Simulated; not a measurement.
Reactions of `C[CH]([SiH3])[AlH][AlH2]`.

Calculated with an electronic-structure code (gas phase, PBE0-D4/def2-TZVP geometries, no zero-point term in ΔE). CCSD(T)/CBS adds triple-zeta CCSD(T) − MP2 to the extrapolated MP2 energy (def2 sets, frozen cores). This one scheme is used for every species. For Ga, Ge, Se outer-core shells are correlated without core-valence functions, which leaves a few kJ/mol of doubt a bond. Scalar relativity is left out up to krypton. Each species was taken in one conformer, which may not be the lowest.

(1) Order these by ΔE at CCSD(T)/CBS, lowest first. (An estimate is asked.)
A. `C[CH]([SiH3])[AlH][AlH2]` + `[NH2][GeH3]` → `[SiH3][NH][GeH3]` + `C[CH2][AlH][AlH2]`
B. `C[CH]([SiH3])[AlH][AlH2]` + `[NH2][AlH][NH2]` → `[NH2][AlH][AlH2]` + `C[CH]([SiH3])[AlH][NH2]`
C. `C[CH]([SiH3])[AlH][AlH2]` + `CC1C[SiH2]1` → `CC1([SiH3])C[SiH2]1` + `C[CH2][AlH][AlH2]`
D. `C[CH]([SiH3])[AlH][AlH2]` + `C[SiH2]F` → `C[SiH2][AlH][AlH2]` + `CC(F)[SiH3]`
E. `C[CH]([SiH3])[AlH][AlH2]` + `C[O][Ga]([OH])[SH]` → `C[O][Ga]([SH])[O][SiH3]` + `C[CH2][AlH][AlH2]`
F. `C[CH]([SiH3])[AlH][AlH2]` + `NCBO` → `OB[CH2][AlH2]` + `C[CH]([SiH3])[AlH][NH2]`
G. `C[CH]([SiH3])[AlH][AlH2]` + `[OH][Al]([F])[SH]` → `[F][Al]([SH])[O][SiH3]` + `C[CH2][AlH][AlH2]`
H. `C[CH]([SiH3])[AlH][AlH2]` + `ClB[SeH]` → `[AlH2][AlH][SeH]` + `CC([SiH3])BCl`

Largest T1 diagnostic: 0.014, for `C[O][Ga]([OH])[SH]`.

## Answers

(1) F (-2.04 eV), G (-1.05 eV), E (-0.94 eV), H (-0.81 eV), A (-0.49 eV), B (-0.12 eV), C (-0.03 eV), D (+2.41 eV).

Wall times of runs on species here (5 to 15 atoms): PBE0-D4/def2-TZVP relaxation (21 runs), 6 s to 2.4 min each on 2 to 4 threads, plus one NVIDIA H100 GPU for 2 of the runs; PBE0-D4/def2-TZVP vibrational analysis (14 runs), 34 s to 4.2 min each on 2 to 4 threads. They ran on various AMD EPYC, Arm Neoverse and Intel Xeon processors (where recorded). Some hosts and some GPUs were shared, so the times are rough. The program was a development build.
